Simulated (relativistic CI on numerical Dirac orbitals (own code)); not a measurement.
**Energy levels of Fr7+**

These numbers are calculated, not measured: Dirac-Coulomb-Breit CI, orbitals from a KLI potential per configuration, a model potential for QED, unscaled Slater integrals (own radial code, finite nucleus).

Configurations in the expansion (outside the closed core [Xe] 4f14): 5d10 6s2, 5d10 6s 6p, 5d10 6s 6d, 5d10 6s 5f, 5d10 6s 6f, 5d9 6s2 5f, 5d10 6p 6d, 5d10 6s 6g, 5d10 6s 7s, 5d9 6s2 6p, 5d10 6p2, 5d9 5f 6p2, 5d10 5f2, 5d9 5f3, 5d10 6d2, 5d9 5f 6d2. Double excitations out of closed p, d and f shells are left out; levels of such configurations are missing from the list, as are those of other unlisted configurations, and high levels can miss mixing partners. These lack a partner that the ground configuration has and come out too high: 5d9 6s2 6p.

| No. | Configuration | Term | J | E (cm⁻¹) | % | jj configuration (%) |
| --- | --- | --- | --- | --- | --- | --- |
| 1 | 5d10 6s2 | 1S | 0 | 0 | 98 | closed (98) |
| 2 | 5d10 6s 6p | 3P° | 0 | 99176 | 99 | 6s 6p1/2 (99) |
| 3 | 5d10 6s 6p | 3P° | 1 | 107818 | 84 | 6s 6p1/2 (94) |
| 4 | 5d10 6s 6p | 3P° | 2 | 158005 | 99 | 6s 6p3/2 (99) |
| 5 | 5d10 6s 6p | 1P° | 1 | 182401 | 82 | 6s 6p3/2 (93) |
| 6 | 5d10 6p2 | 3P | 0 | 257027 | 78 | 6p1/2^2 (97) |
| 7 | 5d10 6p2 | 1D | 2 | 302757 | 58 | 6p1/2 6p3/2 (87) |
| 8 | 5d10 6p2 | 3P | 1 | 303021 | 100 | 6p1/2 6p3/2 (100) |
| 9 | 5d10 6s 5f | 3F° | 2 | 303427 | 99 | 6s 5f5/2 (99) |
| 10 | 5d10 6s 5f | 3F° | 3 | 304132 | 99 | 6s 5f5/2 (63) |
| 11 | 5d10 6s 5f | 3F° | 4 | 305307 | 100 | 6s 5f7/2 (100) |
| 12 | 5d10 6s 5f | 1F° | 3 | 315973 | 98 | 6s 5f7/2 (63) |
| 13 | 5d10 6s 6d | 3D | 2 | 348198 | 41 | 6s 6d3/2 (64) |
| 14 | 5d10 6s 6d | 3D | 1 | 348398 | 100 | 6s 6d3/2 (100) |
| 15 | 5d10 6s 6d | 3D | 2 | 353752 | 58 | 6s 6d5/2 (53) |
| 16 | 5d10 6s 6d | 3D | 3 | 356687 | 100 | 6s 6d5/2 (100) |
| 17 | 5d10 6p2 | 1S | 0 | 383262 | 74 | 6p3/2^2 (94) |
| 18 | 5d10 6s 6d | 1D | 2 | 387916 | 54 | 6s 6d5/2 (39) |
| 19 | 5d10 6s 7s | 3S | 1 | 401048 | 100 | 6s 7s (100) |
| 20 | 5d10 6s 7s | 1S | 0 | 411747 | 97 | 6s 7s (97) |
| 21 | 5d9 6s2 6p | 3P° | 2 | 417055 | 61 | 5d5/2^5 6p1/2 (98) |
| 22 | 5d9 6s2 6p | 3F° | 3 | 420380 | 48 | 5d5/2^5 6p1/2 (99) |
| 23 | 5d9 6s2 6p | 3F° | 2 | 456664 | 68 | 5d3/2^3 5d5/2^6 6p1/2 (81) |
| 24 | 5d9 6s2 6p | 3D° | 1 | 463801 | 45 | 5d3/2^3 5d5/2^6 6p1/2 (88) |
| 25 | 5d10 6p 6d | 3F° | 2 | 465992 | 62 | 6p1/2 6d3/2 (81) |
| 26 | 5d9 6s2 6p | 3F° | 4 | 477691 | 99 | 5d5/2^5 6p3/2 (99) |
| 27 | 5d10 6p 6d | 3P° | 2 | 481110 | 29 | 6p1/2 6d5/2 (73) |
| 28 | 5d10 6p 6d | 3F° | 3 | 481141 | 64 | 6p1/2 6d5/2 (90) |
| 29 | 5d10 6p 6d | 3D° | 1 | 482013 | 60 | 6p1/2 6d3/2 (92) |
| 30 | 5d9 6s2 6p | 1D° | 2 | 483250 | 44 | 5d5/2^5 6p3/2 (71) |
| 31 | 5d9 6s2 6p | 1P° | 1 | 484313 | 74 | 5d5/2^5 6p3/2 (89) |
| 32 | 5d9 6s2 6p | 3D° | 3 | 487327 | 73 | 5d5/2^5 6p3/2 (99) |
| 33 | 5d9 6s2 6p | 3P° | 0 | 511641 | 97 | 5d3/2^3 5d5/2^6 6p3/2 (97) |
| 34 | 5d9 6s2 6p | 3F° | 3 | 520235 | 44 | 5d3/2^3 5d5/2^6 6p3/2 (88) |
| 35 | 5d9 6s2 6p | 3D° | 1 | 521249 | 51 | 5d3/2^3 5d5/2^6 6p3/2 (90) |
| 36 | 5d10 6p 6d | 1D° | 2 | 522068 | 25 | 6p3/2 6d3/2 (50) |
| 37 | 5d10 6p 6d | 3F° | 4 | 522909 | 59 | 6p3/2 6d5/2 (59) |
| 38 | 5d10 6s 6f | 1F° | 3 | 526681 | 35 | 6s 6f5/2 (57) |
| 39 | 5d9 6s2 6p | 3D° | 2 | 528810 | 33 | 5d3/2^3 5d5/2^6 6p3/2 (59) |
| 40 | 5d10 6s 6f | 1F° | 3 | 532602 | 49 | 6s 6f7/2 (75) |
| 41 | 5d10 6p 6d | 3P° | 0 | 534586 | 97 | 6p3/2 6d3/2 (97) |
| 42 | 5d10 6s 6f | 3F° | 2 | 534609 | 76 | 6s 6f5/2 (76) |
| 43 | 5d10 6p 6d | 3P° | 1 | 535155 | 67 | 6p3/2 6d3/2 (88) |
| 44 | 5d10 6s 6f | 3F° | 3 | 537543 | 46 | 6s 6f5/2 (33) |
| 45 | 5d10 6p 6d | 3P° | 2 | 538561 | 54 | 6p3/2 6d5/2 (78) |

Energies count from the lowest computed level; ° marks odd parity. Filled j subshells are mostly left out of the jj labels.

The mean weight of the leading LS term, summed over parents, in these 45 levels is 71 %, and that of the leading jj configuration (from the same eigenvectors) 83 %, so jj coupling describes them better and the LS labels are nominal.

At this charge configurations can still be misplaced by up to about 7 % of their energy. Levels and lines within the n = 5 or 6 shells can be off by up to 10 % or somewhat more, and those that change n by about 2 %, since core polarisation is missing. Levels that differ in their count of f electrons can be misplaced by several ten thousand cm⁻¹, since the correlation energy of f electrons is missing or only estimated; rates across such gaps can be off by orders of magnitude.

LS names give the leading component of a level, which can be under half, so a name can repeat, a term be missing and a line seem to break the LS rules.

Cost: the calculation behind this took 2.4 s of wall time on one thread of Arm Neoverse V1. The host was shared, so the time is rough.
